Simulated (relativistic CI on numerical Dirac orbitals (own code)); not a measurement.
**One change at a time: Ac⁴⁷⁺**

Base calculation: Dirac-Coulomb-Breit CI, KLI orbitals optimised for each configuration, a model potential for QED, unscaled Slater integrals.

Configurations in the expansion (outside the closed core [Ar] 3d10): 4s2 4p6 4d6, 4s2 4p6 4d5 4f, 4s2 4p5 4d7, 4s2 4p5 4d6 4f, 4s 4p6 4d7, 4s 4p6 4d6 4f, 4s2 4p6 4d5 5s, 4s2 4p6 4d4 4f 5s, 4s2 4p6 4d5 5d, 4s 4p6 4d6 5s, 4s2 4p6 4d5 6s, 4p6 4d8, 4p5 4d9, 4p5 4d8 4f, 4s2 4p6 4d4 5s2, 4s2 4p6 4d3 4f 5s2, 4s2 4p5 4d4 4f 5s2, 4s 4p6 4d4 4f 5s2. Double excitations out of closed p, d and f shells are left out; levels of such configurations are missing from the list, as are those of other unlisted configurations, and high levels can miss mixing partners.

Variants: (1) one mean potential for all configurations. Shifts of the energy above 4s2 4p6 4d6 3F_4, in cm⁻¹, for the lowest level and the first level of each name with at least 55 % of one term (blank where a level changes its place among those of its configuration and J or its character, or is not in the variant):

```tsv
Level	Base	Δ(1)
4s2 4p6 4d6 3F_4	0	0
4s2 4p6 4d6 3P_0	122264	-4
4s2 4p6 4d6 5D_3	348446	+13
4s2 4p6 4d6 3G_5	388355	+16
4s2 4p6 4d6 3H_6	388723	+17
4s2 4p6 4d6 3P_1	488349	+12
4s2 4p6 4d6 3F_3	496920	+13
4s2 4p6 4d6 5D_2	724133	+26
4s2 4p6 4d6 5D_0	738839	+25
4s2 4p6 4d6 3H_5	769186	+29
4s2 4p6 4d6 1I_6	784395	+31
4s2 4p6 4d6 1D_2	971585	+27
4s2 4p6 4d6 1S_0	1053119	+26
4s2 4p5 4d7 5G°_6	2156776	-739
```

At this charge energies of transitions that change n are usually good to better than 1 %, and those within a shell (Δn = 0) to a few per cent.

Ionisation energy from the two ground configurations alone: base 2572.04 eV. The NIST ASD value (theoretical) is 2572 eV.

LS names give the leading component of a level, which can be under half, so a name can repeat, a term be missing and a line seem to break the LS rules.

Timing: of two timed runs behind this, the shorter took 11 s of wall time and the longer 12 s, on one thread of Arm Neoverse V1. The hosts were shared with other jobs, which can slow a run.
